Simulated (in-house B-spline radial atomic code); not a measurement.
Atomic self-consistent-field run: Es VI (Es5+). Computed with an all-electron radial atomic-structure program (B-spline basis): scalar-relativistic (X2C) PBEsol, spin-polarised, spherical fractional occupations, Fermi nucleus of rms radius 5.85048 fm.

Command:
```bash
python run_scf.py task.json out
```
Settings (nuclear radius in fm, mass in u):
```
Z                99
configuration    [Rn] 5f8
hamiltonian      x2c
method           pbesol
spin_polarised   True
nucleus          fermi
rms_radius       5.85048
atomic_mass      252.08298
speed_of_light   137.035999084
```

Output (hartree, bohr):
```
 radial grid: 70 intervals, B-splines of order 8, outer radius 33.6842 bohr

 iter        energy (Eh)    residual
    1      -33800.180834    1.96e+00
    2      -33816.158569    7.82e-01
    3      -33827.231823    2.01e-01
    4      -33827.823440    6.50e-02
    5      -33827.878430    2.55e-02
    6      -33827.888316    4.27e-03
    7      -33827.888471    1.96e-03
    8      -33827.888593    1.64e-04
    9      -33827.888594    5.82e-06
   10      -33827.888594    3.52e-07

 total energy                    -33827.88859
 kinetic                           43299.7462
 electron-nucleus                 -88889.8235
 Hartree                           12310.9233
 exchange-correlation               -548.7345

 orbital      occ     eigenvalue          <r>       <r^2>       <1/r>       r_max
 1s up      1.000     -5082.8278    0.0112133 0.000184691     166.826     0.00595
 1s down    1.000     -5082.8279    0.0112133 0.000184691     166.826     0.00595
 2s up      1.000      -979.5875    0.0500488  0.00304643     40.4409     0.04274
 2s down    1.000      -979.5860    0.0500486   0.0030464      40.441     0.04274
 2p up      3.000      -800.2157    0.0477559  0.00281844     27.4158     0.03656
 2p down    3.000      -800.2142    0.0477556   0.0028184     27.4159     0.03656
 3s up      1.000      -254.9340     0.131489   0.0199637     14.0474      0.1225
 3s down    1.000      -254.8993     0.131482   0.0199618     14.0486      0.1225
 3p up      3.000      -205.7536     0.136771   0.0218391     10.6642      0.1262
 3p down    3.000      -205.7172     0.136763   0.0218368      10.665      0.1262
 3d up      5.000      -164.1916     0.126127   0.0185942     9.49523       0.104
 3d down    5.000      -164.1623     0.126116   0.0185911     9.49603       0.104
 4s up      1.000       -69.4488     0.284017   0.0912535     5.87947       0.272
 4s down    1.000       -69.4260      0.28404    0.091263     5.87813       0.272
 4p up      3.000       -53.3164     0.307547    0.107585      4.7146      0.2926
 4p down    3.000       -53.2964     0.307538    0.107569     4.71413      0.2926
 4d up      5.000       -37.6916     0.319855    0.117717     4.16084      0.2966
 4d down    5.000       -37.6693     0.319794    0.117653     4.16092      0.2966
 5s up      1.000       -17.8253      0.57857     0.37441     2.61455      0.5546
 5s down    1.000       -17.7204      0.57733    0.372853     2.62295      0.5539
 5p up      3.000       -12.6228     0.650957    0.475659     2.13697      0.6167
 5p down    3.000       -12.4927     0.649416    0.473549     2.14417      0.6155
 4f up      7.000       -22.3256      0.31036     0.11196     3.80312      0.2537
 4f down    7.000       -22.2916      0.31026    0.111849     3.80343      0.2538
 5d up      5.000        -7.3222     0.753217    0.643301      1.7738      0.6909
 5d down    5.000        -7.1726      0.75193    0.641639     1.77901      0.6891
 6s up      1.000        -4.4115      1.22759     1.67739      1.1207       1.144
 6s down    1.000        -4.2877      1.23808     1.70666     1.10802       1.149
 6p up      3.000        -3.0572       1.4713     2.41419     0.88865       1.349
 6p down    3.000        -2.9677      1.49054     2.47776    0.873852       1.361
 5f up      7.000        -2.5498      1.01346     1.20862       1.286      0.8291
 5f down    1.000        -2.4041      1.02699     1.24777     1.27482       0.828
```


One-electron X2C: radii and densities carry no picture-change correction, so inner-shell <1/r> comes out high (for 1s by about 2 % at Z = 33, 5 % at 54, 10 % at 75, 30 % at 118) and <r> low.

Timing: the run behind this took 0.25 s (wall time) on one thread (processor not recorded).
